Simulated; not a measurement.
Results of a calculation; reference values are marked as such.
All-electron atom: La+ in [Xe] 5d1 6s1 (not the ground configuration).

Level of theory: Dirac Kohn-Sham, PBE, spin-unpolarised, spherical densities, finite nucleus; open shells fill j = l - 1/2 first; Fermi nuclear charge, rms radius 4.855 fm (a radial shooting solver on a logarithmic mesh with Libxc functionals).

Energy parts (Ry):
part                       energy
total                 -16993.8347
kinetic                18184.6860
electron-nucleus      -41319.4981
Hartree                 6548.4554
exchange-correlation    -407.4781

Orbitals (lengths in bohr, moments of r in powers of bohr; <r^-3> diverges for s and p1/2; r(max) is where P^2 peaks):
orbital  occ.  eigenvalue (Ry)   r(max)      <r>  <r^-3>
1s1/2       2        -2845.966  0.01608  0.02507       -
2s1/2       2        -453.2326  0.09109   0.1070       -
2p1/2       2        -427.4845  0.06950  0.08991       -
2p3/2       4        -397.1207  0.07466  0.09601    6682
3s1/2       2        -97.27804   0.2606   0.2848       -
3p1/2       2        -86.41961   0.2473   0.2747       -
3p3/2       4        -80.50168   0.2585   0.2867    1336
3d3/2       4        -61.47874   0.2083   0.2577   218.0
3d5/2       6        -60.21271   0.2114   0.2615   199.0
4s1/2       2        -19.98494   0.6087   0.6542       -
4p1/2       2        -15.98894   0.6192   0.6746       -
4p3/2       4        -14.73010   0.6433   0.7015   285.2
4d3/2       4         -8.17860   0.6675   0.7620   38.39
4d5/2       6         -7.96004   0.6753   0.7716   34.73
5s1/2       2         -3.28081    1.410    1.557       -
5p1/2       2         -2.19693    1.543    1.747       -
5p3/2       4         -2.01220    1.608    1.825   41.54
5d3/2       1         -0.63229    2.160    2.742   2.814
5d5/2       0         -0.61660    2.194    2.789   2.512
6s1/2       1         -0.61181    3.614    4.059       -

The highest occupied level is 6s1/2 at -8.324 eV. The configuration is held as typed, so some empty levels lie below it. The density falls to 0.001 e/bohr^3 at r = 4.81 bohr. The electron density at the nucleus is 3.517e+05 e/bohr^3.

Time and hardware: the calculation behind this took 0.19 s (wall time) on one thread (processor not recorded).
